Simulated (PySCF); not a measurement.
C4H8OSi.
SMILES: `C1([C@H](CC1)[SiH3])=O`

The closed-shell ground state was solved at several levels (PySCF, density fitting, gas phase, non-relativistic). Geometry: PBE0-D3(BJ)/def2-SVP; no solvent, vibrations or thermal averaging.

```json
{"level": "PBE/pcSseg-1", "basis functions": "149", "total energy (Eh)": "-521.4514", "HOMO (eV)": "-5.72", "LUMO (eV)": "-1.79", "gap (eV)": "3.93", "dipole (D)": "2.66"}
{"level": "B3LYP/def2-TZVP", "basis functions": "240", "total energy (Eh)": "-522.0458", "HOMO (eV)": "-6.96", "LUMO (eV)": "-1.01", "gap (eV)": "5.95", "dipole (D)": "2.93"}
{"level": "HF/pcSseg-1", "basis functions": "149", "total energy (Eh)": "-519.8374", "HOMO (eV)": "-10.81", "LUMO (eV)": "3.30", "gap (eV)": "14.11", "dipole (D)": "3.29"}
{"level": "PBE0/STO-3G", "basis functions": "42", "total energy (Eh)": "-515.2953", "HOMO (eV)": "-4.10", "LUMO (eV)": "2.87", "gap (eV)": "6.97", "dipole (D)": "1.69"}
{"level": "PBE0/cc-pVTZ", "basis functions": "296", "total energy (Eh)": "-521.6213", "HOMO (eV)": "-7.15", "LUMO (eV)": "-0.71", "gap (eV)": "6.44", "dipole (D)": "2.85"}
{"level": "B3LYP/pcSseg-1", "basis functions": "149", "total energy (Eh)": "-521.9152", "HOMO (eV)": "-6.97", "LUMO (eV)": "-0.95", "gap (eV)": "6.02", "dipole (D)": "2.82"}
```

Problem. What might B3LYP/6-31G* (104 basis functions) give for the same quantities?

Solution. Total energy -521.9173 Eh, HOMO -6.63 eV, LUMO -0.60 eV, gap 6.03 eV, dipole 2.72 D.

Problem. Over all these levels, which gives the widest orbital gap and which the narrowest?

Solution. HF/pcSseg-1 (Hartree–Fock, all exact exchange) has the widest, 14.11 eV, and PBE/pcSseg-1 (GGA) the narrowest, 3.93 eV. The two share the basis. From the narrowest to the widest the HOMO moves by -5.09 eV and the LUMO by +5.09 eV.

Problem. How much does the basis alone move the frontier levels among the 3 B3LYP rows (the withheld one included)?

Solution. The HOMO by 0.34 eV and the LUMO by 0.41 eV. By rising basis size (HOMO, LUMO in eV): 6-31G* -6.63, -0.60; pcSseg-1 -6.97, -0.95; def2-TZVP -6.96, -1.01.

Problem. In the pcSseg-1 basis, how does the gap go with the fixed share of exact exchange?

Solution. PBE (0 %) 3.93 eV; B3LYP (20 %) 6.02 eV; HF (100 %) 14.11 eV. Each rise in the share widens the gap here.

Problem. How far do the dipole and the HOMO energy spread over the levels?

Solution. The dipole runs from 1.69 to 3.29 D (mean 2.71 D) and the HOMO from -10.81 to -4.10 eV.

Wall times with 14 atoms in the input: PBE0/STO-3G NMR shielding, 3.2 s; HF/pcSseg-1 NMR shielding, 13 s; B3LYP/pcSseg-1 NMR shielding, 17 s; B3LYP/6-31G* indirect spin-spin coupling, 19 s; PBE/pcSseg-1 NMR shielding, 30 s; PBE0/cc-pVTZ NMR shielding, 42 s; B3LYP/def2-TZVP indirect spin-spin coupling, 45 s. They ran on one thread of various Arm Neoverse processors. This isn't a like-for-like benchmark. The hosts were shared with other jobs.
